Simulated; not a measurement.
Start from `CO[Si](C)(O)F` and change one element to get `CO[Si](C)(O)Cl`.

PBE0-D4/def2-TZVP geometries, multiplicity 1. Each molecule was computed in one conformer, which needn't be the lowest.

```
                                          property  `CO[Si](C)(O)F`
              HOMO–LUMO gap (PBE0/def2-TZVPP) / eV             9.35
  size of the dipole moment (B3LYP/def2-TZVPP) / D             1.47
size of the dipole moment (ωB97M-V/def2-TZVPP) / D             1.46
               HOMO energy (B3LYP/def2-TZVPP) / eV            -8.23
           HOMO–LUMO gap (ωB97M-V/def2-TZVPP) / eV            13.20
               LUMO energy (B3LYP/def2-TZVPP) / eV             0.51
```

(1) Give the same properties after the change, and the shifts. (Estimate.)

## Answers

(1) The program gave:
| property | `CO[Si](C)(O)Cl` | shift |
| --- | --- | --- |
| HOMO–LUMO gap (PBE0/def2-TZVPP) / eV | 9.32 | -0.03 |
| size of the dipole moment (B3LYP/def2-TZVPP) / D | 1.39 | -0.08 |
| size of the dipole moment (ωB97M-V/def2-TZVPP) / D | 1.39 | -0.07 |
| HOMO energy (B3LYP/def2-TZVPP) / eV | -8.22 | 0.01 |
| HOMO–LUMO gap (ωB97M-V/def2-TZVPP) / eV | 13.15 | -0.05 |
| LUMO energy (B3LYP/def2-TZVPP) / eV | 0.50 | -0.01 |

Dipoles are sizes alone; their direction can turn.

B3LYP here is the variant with VWN-RPA as its local correlation; programs differ in this.

Positive LUMOs are unbound, so they and the gaps depend on the basis.

Wall times of runs on species here (13 atoms): PBE0-D4/def2-TZVPP single point (2 runs), 1.9 to 3.6 s each; wB97M-V/def2-TZVPP single point (2 runs), 2.8 to 7.5 s each; PBE0-D4/def2-TZVP relaxation (2 runs), 18 to 44 s each. They ran on one NVIDIA H100 GPU, with 2 threads of AMD EPYC 7R13. The hosts and some GPUs were shared, so the times are rough. The program was a development build.
